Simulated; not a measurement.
Program: an electronic-structure code.

input.yaml

```yaml
crystal:
  lattice:
    - [7.398, 0.0, 0.0]
    - [-3.699, 6.406856, 0.0]
    - [0.0, 0.0, 12.0]
  atoms:
    - { symbol: C, position: [0.00254232, 0.0019969, 0.07398815] }
    - { symbol: C, position: [0.22364849, 0.11254608, 0.07381081] }
    - { symbol: C, position: [0.00281757, 0.33337874, 0.07397712] }
    - { symbol: C, position: [0.22340752, 0.44371992, 0.07397721] }
    - { symbol: C, position: [0.00062919, 0.66651436, 0.07391391] }
    - { symbol: C, position: [0.22559712, 0.77897486, 0.07381206] }
    - { symbol: C, position: [0.33612638, 8.539e-05, 0.07367576] }
    - { symbol: C, position: [0.55677048, 0.11035997, 0.07386154] }
    - { symbol: C, position: [0.33398119, 0.3331791, 0.07395582] }
    - { symbol: C, position: [0.55894879, 0.44566846, 0.0739775] }
    - { symbol: C, position: [0.33595391, 0.66871238, 0.07397785] }
    - { symbol: C, position: [0.55698379, 0.77926652, 0.0740181] }
    - { symbol: C, position: [0.66725102, -0.00022577, 0.07398461] }
    - { symbol: C, position: [0.89223336, 0.11231092, 0.07400575] }
    - { symbol: C, position: [0.66921707, 0.33534074, 0.07391874] }
    - { symbol: C, position: [0.8903402, 0.44586926, 0.0739739] }
    - { symbol: C, position: [0.66945791, 0.66675101, 0.07404008] }
    - { symbol: C, position: [0.89006291, 0.77704203, 0.07401288] }
    - { symbol: C, position: [0.39914678, 0.91098152, 0.30937619] }
    - { symbol: O, position: [0.3013805, 0.95660031, 0.36140814] }
basis:
  ecutwfc: 420.0
kpoints:
  mp_grid: { grid: [2, 2, 1] }
hamiltonian:
  xc: lda
scf:
  occupations: { method: gaussian, width: 0.05 }
  lower_state_search: "off"
  max_iter: 5
neb:
  images: 3
  f_tol: 0.05
  max_iterations: 8
  order_check: false
  spring: 100.0
  optimiser: fire
  final_atoms:
    - { symbol: C, position: [0.01173556, 0.00042274, 0.06912211] }
    - { symbol: C, position: [0.23253884, 0.11086345, 0.06896295] }
    - { symbol: C, position: [0.011728, 0.33170165, 0.06915849] }
    - { symbol: C, position: [0.23260454, 0.44214065, 0.06937562] }
    - { symbol: C, position: [0.00961519, 0.66508236, 0.06908086] }
    - { symbol: C, position: [0.23457959, 0.7775764, 0.06878337] }
    - { symbol: C, position: [0.34494496, -0.00166504, 0.06850453] }
    - { symbol: C, position: [0.56598333, 0.10885133, 0.06850398] }
    - { symbol: C, position: [0.34299466, 0.33174463, 0.06930248] }
    - { symbol: C, position: [0.56794808, 0.44422251, 0.06929691] }
    - { symbol: C, position: [0.34504141, 0.66711749, 0.06929346] }
    - { symbol: C, position: [0.56590267, 0.77754774, 0.06928241] }
    - { symbol: C, position: [0.6763566, -0.0015431, 0.06877508] }
    - { symbol: C, position: [0.90132444, 0.11093878, 0.06907236] }
    - { symbol: C, position: [0.67839421, 0.33377794, 0.06894521] }
    - { symbol: C, position: [0.89919714, 0.44416381, 0.06910595] }
    - { symbol: C, position: [0.67833891, 0.66499611, 0.06937785] }
    - { symbol: C, position: [0.89920964, 0.77544831, 0.06917406] }
    - { symbol: C, position: [0.45715181, 1.02812104, 0.31117263] }
    - { symbol: O, position: [0.45552152, 0.87737998, 0.32820965] }
```

Run as:

```bash
$ dft run input.yaml --threads 1 --pin off --max-ram 3072MiB --backend cpu --events-out ev --progress --plain --runs-dir out
```

Problem. What does the program answer?

Solution. The calculation stopped without meeting its thresholds.

```
[...]
Error: did not converge after 5 iterations: dr2 = 5.36e-5 (threshold 1.00e-7), under the density mixer `msr1`, which `scf.mixing.algorithm: auto` chose by the deck's other keys (type `scf.mixing.algorithm: msr1` to keep it); raise `scf.max_iter`, which need not help a stalled SCF, or adjust the mixing (`scf.mixing`) or, under a smearing, its width (`scf.occupations.width`, in either direction: another width is another result) — the other mixer that `auto` picks from is left to try …
```

The LDA path search behind this (20 atoms in its input) lasted 4.3 s of wall time on one thread of Intel Xeon Platinum 8488C (Sapphire Rapids), with a peak memory of 0.62 GiB. The host was shared, so the time is rough. The program was a development build.
